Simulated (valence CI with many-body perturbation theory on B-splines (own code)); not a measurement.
# Ds36+: what each term of the Hamiltonian does

Computed by configuration interaction combined with many-body perturbation theory (CI+MBPT): six valence electrons over a frozen Dirac-Fock core [Xe] 4f14, a basis of 7 s, 7 p, 8 d, 6 f, 4 g, 1 h functions for each j, with the one-electron correlation potential Σ1, the two-electron term Σ2, the three-electron term Σ3, Breit, model QED; selected CI, second order for the rest, scaled by the run's own slope (own B-spline code, finite nucleus).

No measured spectrum was set against this ion. As an estimate, large intervals hold to a few tenths of a per cent, small ones and those within an open d or f shell to about a per cent. Not all symmetries were solved, so the list stops early. Among the levels kept, up to 450 cm⁻¹ of a level comes from second order outside the variational space, and about a tenth of that is noise between levels of different J, which matters for small intervals. Only levels of the ground parity were solved; by the run's estimate the other parity begins above the list, which can be wrong where configurations are misplaced.

Each rung adds one term. CI alone is the Dirac-Coulomb CI over the frozen core; QED comes last and gives the full result, which names the levels. Energies are above (5d3/2^4 5d5/2^2) J=4 on the same rung, in cm⁻¹.

Levels are named by their leading jj configuration (3d3/2^4 stands for four electrons in 3d with j = 3/2), which in mixed levels can hold well under half, so a name can repeat and another be missing.

| Level | CI alone | Σ1 | Σ2 | Σ3 | Breit | QED | Full |
| --- | --- | --- | --- | --- | --- | --- | --- |
| (5d3/2^4 5d5/2^2) J=2 | 18326 | +6.2 | +508 | -767 | +212 | +1.1 | 18286 |
| (5d3/2^4 5d5/2^2) J=0 | 64782 | +46 | +2157 | -1851 | +510 | +9.7 | 65653 |
| (5d3/2^3 5d5/2^3) J=3 | 256845 | +2172 | +2915 | +26 | -3486 | +593 | 259066 |
| (5d3/2^3 5d5/2^3) J=4 | 260655 | +2155 | +2144 | -26 | -3579 | +585 | 261934 |
| (5d3/2^3 5d5/2^3) J=1 | 268186 | +2170 | +3790 | -548 | -3234 | +592 | 270954 |
| (5d3/2^3 5d5/2^3) J=5 | 284584 | +2175 | +607 | -599 | -3829 | +586 | 283525 |

The middle columns are the shifts that each term adds.

Task: How does the ionisation energy move along the ladder, and which term matters most?

Result: CI alone 1246.6, + Σ1 1248.9, + Σ2 1251.9, + Σ3 1251.8, + Breit 1251.3, + QED 1251.3 eV. The largest step is Σ2, 3.0 eV. NIST lists 1250 ± 5 eV (theoretical).

The calculation behind this needed 43 min on one thread of Intel Xeon at 2.3 GHz. The host was shared with other jobs, which can slow a run.
